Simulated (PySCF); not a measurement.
All of these have the formula C4H9ClSi. Theory: PySCF, TDDFT CAM-B3LYP/def2-SVPD, vertical, gas phase, core orbitals frozen in the response. Geometries: PBE0-D3(BJ)/def2-SVP; one conformer of each isolated species.

A. `[SiH3][C@H]1C[C@H](Cl)C1`
B. `Cl[SiH]1CCCC1`
C. `Cl[SiH2]C1CCC1`

Lowest singlet levels (six at most, fewer where fewer were computed) with oscillator strengths:

1. 169 nm (f 0.002); 168 nm (f 0.000); 157 nm (f 0.008); 153 nm (f 0.032); 151 nm (f 0.046); 147 nm (f 0.015)
2. 175 nm (f 0.007); 163 nm (f 0.012); 160 nm (f 0.022); 150 nm (f 0.021); 148 nm (f 0.022); 147 nm (f 0.011)
3. 170 nm (f 0.002); 162 nm (f 0.020); 159 nm (f 0.025); 152 nm (f 0.046); 150 nm (f 0.029); 149 nm (f 0.048)

Question: Which spectrum belongs to which structure?

Answer: 1 = A, 2 = C, 3 = B.
- A: S1 at 7.33 eV, HOMO→LUMO+1 (35%), HOMO→LUMO (27%), HOMO→LUMO+5 (16%); Löwdin shares by element: HOMO chlorine 56%, carbon 25% or more (atoms not listed hold the other 19%); LUMO silicon 30%, hydrogen 8% or more, chlorine 8%, carbon 7% or more (atoms not listed hold the other 47%); HOMO -9.60 and LUMO 0.99 eV; point group Cs, 1 of its 6 listed states under f = 0.0005.
- B: S1 at 7.29 eV, HOMO→LUMO+1 (55%), HOMO→LUMO (33%); Löwdin shares by element: HOMO carbon 37% or more, chlorine 27%, silicon 16% (atoms not listed hold the other 20%); LUMO carbon 19% or more, silicon 19%, hydrogen 8% or more (atoms not listed hold the other 54%); HOMO -9.40 and LUMO 1.12 eV.
- C: S1 at 7.10 eV, HOMO→LUMO (91%); Löwdin shares by element: HOMO carbon 34% or more, chlorine 19%, silicon 16% (atoms not listed hold the other 31%); LUMO chlorine 25%, silicon 24%, hydrogen 18% or more (atoms not listed hold the other 32%); HOMO -9.41 and LUMO 0.95 eV.
A and B have S1 within 0.04 eV of each other; their strongest listed levels stand at 8.23 eV (f 0.046) and 8.31 eV (f 0.048).

Without π bonds the low states are Rydberg-like; a valence basis with one diffuse set may place them up to an eV too high.

Cost: 3 timed runs behind this (TDDFT CAM-B3LYP/def2-SVPD; inputs of 15 atoms) took 28 to 99 s of wall time each, on one thread of AMD EPYC 9R14 (where recorded). Some hosts were shared with other jobs.
